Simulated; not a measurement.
Values are calculated unless marked as measured or tabulated.
Species: neutral polonium. Configuration: [Hg] 6p(up 2.25, down 1.75) (fractional occupations, a model configuration). Code: a radial shooting solver on a logarithmic mesh with Libxc functionals. Model: scalar-relativistic Kohn-Sham, r2SCAN, spin-polarised, spherical densities, finite nucleus; meta-GGA in the generalised Kohn-Sham scheme; Fermi nuclear charge, rms radius 5.5628 fm.

Radial electron density D(r) = 4 pi r^2 rho(r):

r (bohr),D(r) (e/bohr),spin D(r)
0.0005966,6.561,-0.00000746
0.0008086,10.26,-0.0000115
0.001105,16.00,-0.0000174
0.001497,24.23,-0.0000252
0.002029,35.79,-0.0000341
0.002772,51.64,-0.0000408
0.003757,70.60,-0.0000342
0.005091,91.02,0.0000112
0.006956,109.0,0.000158
0.009427,117.9,0.000513
0.01278,115.1,0.00125
0.01731,106.2,0.00252
0.02365,108.1,0.00419
0.03206,132.0,0.00509
0.04345,158.3,0.00348
0.05936,150.7,-0.000284
0.08044,126.6,0.000180
0.109,139.7,0.00725
0.1489,146.6,0.00593
0.2019,99.57,-0.000531
0.2736,91.70,0.0136
0.3737,99.81,0.00789
0.5065,57.07,0.00431
0.6865,31.26,0.0438
0.9378,24.34,0.00754
1.271,13.17,0.00637
1.723,6.069,0.157
2.353,3.262,0.242
3.189,1.516,0.156
4.322,0.4463,0.0471
5.905,0.06519,0.00534
8.003,0.004350,0.000161

D(r) has 4 maxima, at r = 0.0101, 0.0478, 0.133, 0.340 bohr, and minima at 0.0198, 0.0851, 0.241 bohr, inside which lie 1.86, 10.92, 30.02 electrons.

Run time: the calculation behind this took 0.26 s of wall time on one thread (processor not recorded).
